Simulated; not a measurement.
All-electron atom: Ta II in [Xe] 4f14 5d2 6s1 6p1 (not the ground configuration).

Calculated with a radial shooting solver on a logarithmic mesh with Libxc functionals: scalar-relativistic Kohn-Sham, PBE, spin-unpolarised, spherical densities, finite nucleus; Fermi nuclear charge, rms radius 5.3507 fm.

Energy parts (eV):
| part | energy |
|---|---|
| total | -424546.68 |
| kinetic | 466302.24 |
| electron-nucleus | -1047580.66 |
| Hartree | 165295.23 |
| exchange-correlation | -8563.49 |

Orbitals (lengths in bohr, moments of r in powers of bohr; r(max) is where P^2 peaks):
| orbital | occ. | eigenvalue (eV) | r(max) | <1/r> |
|---|---|---|---|---|
| 1s | 2 | -67357.94 | 0.01168 | 85.40 |
| 2s | 2 | -11582.87 | 0.06686 | 19.96 |
| 2p | 6 | -10154.19 | 0.05476 | 18.15 |
| 3s | 2 | -2662.158 | 0.1887 | 7.387 |
| 3p | 6 | -2237.026 | 0.1865 | 6.836 |
| 3d | 10 | -1740.347 | 0.1520 | 6.463 |
| 4s | 2 | -551.7288 | 0.4289 | 3.134 |
| 4p | 6 | -412.2345 | 0.4496 | 2.851 |
| 4d | 10 | -233.4992 | 0.4614 | 2.532 |
| 5s | 2 | -84.2106 | 0.9881 | 1.214 |
| 5p | 6 | -50.4473 | 1.122 | 1.020 |
| 4f | 14 | -35.9947 | 0.4413 | 2.004 |
| 6s | 1 | -13.3810 | 2.599 | 0.4276 |
| 5d | 2 | -13.3211 | 1.528 | 0.6557 |
| 6p | 1 | -7.8774 | 3.316 | 0.3279 |
| 7s | 0 | -3.7847 | 6.437 | 0.1851 |

The highest occupied level is 6p at -7.877 eV. Summed over all electrons, <r^2> = 62.87 bohr^2, which gives a Langevin (diamagnetic) susceptibility term of -49.8 x 10^-6 cm^3/mol. The electron density at the nucleus is 1.395e+06 e/bohr^3 (large components only). The density falls to 0.001 e/bohr^3 at r = 4.77 bohr.

The calculation behind this took 0.18 s of wall time on one thread (processor not recorded).
